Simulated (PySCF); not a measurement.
Diatomics of Be with the halogens

PBE0 with double-zeta basis sets in PySCF, for the lowest determinant that a PBE0 search found; no spin–orbit coupling. De refers to high-spin ground-configuration atoms. A positive dipole means M(−)Be(+).

```json
{"M": "F", "basis": "aug-cc-pVDZ", "state (unpaired electrons)": "doublet (σ ↑)", "Re (Å)": "1.397", "ωe (cm⁻¹)": "1214", "De (eV)": "5.87", "μ (D)": "1.31"}
{"M": "Cl", "basis": "def2-SVP", "state (unpaired electrons)": "doublet (σ ↑)", "Re (Å)": "1.838", "ωe (cm⁻¹)": "812", "De (eV)": "4.17", "μ (D)": "0.89"}
{"M": "I", "basis": "def2-SVP", "state (unpaired electrons)": "doublet (σ ↑)", "Re (Å)": "2.207", "ωe (cm⁻¹)": "599", "De (eV)": "2.85", "μ (D)": "0.59"}
{"M": "At", "basis": "cc-pVDZ/cc-pVDZ-PP", "state (unpaired electrons)": "doublet (σ ↑)", "Re (Å)": "2.282", "ωe (cm⁻¹)": "572", "De (eV)": "2.58", "μ (D)": "0.34"}
```

**Question.** The row for M = Br is missing. Estimate Re, ωe and De as the mean of the rows for Cl and I, and compare with the calculation.

**Answer.** The means are 2.022 Å, 706 cm⁻¹ and 3.51 eV. PBE0 in def2-SVP gives BeBr as a doublet (σ ↑) with Re = 1.988 Å, ωe = 690 cm⁻¹, De = 3.58 eV, so the estimate is off by +3.4 pm, +2 % and -0.07 eV.

The rows differ in basis set, which adds steps of its own.

These are scalar-relativistic numbers at best; spin–orbit coupling would shift them, the dissociation energy most. States were picked by a PBE0 search and need not be the measured ground states.
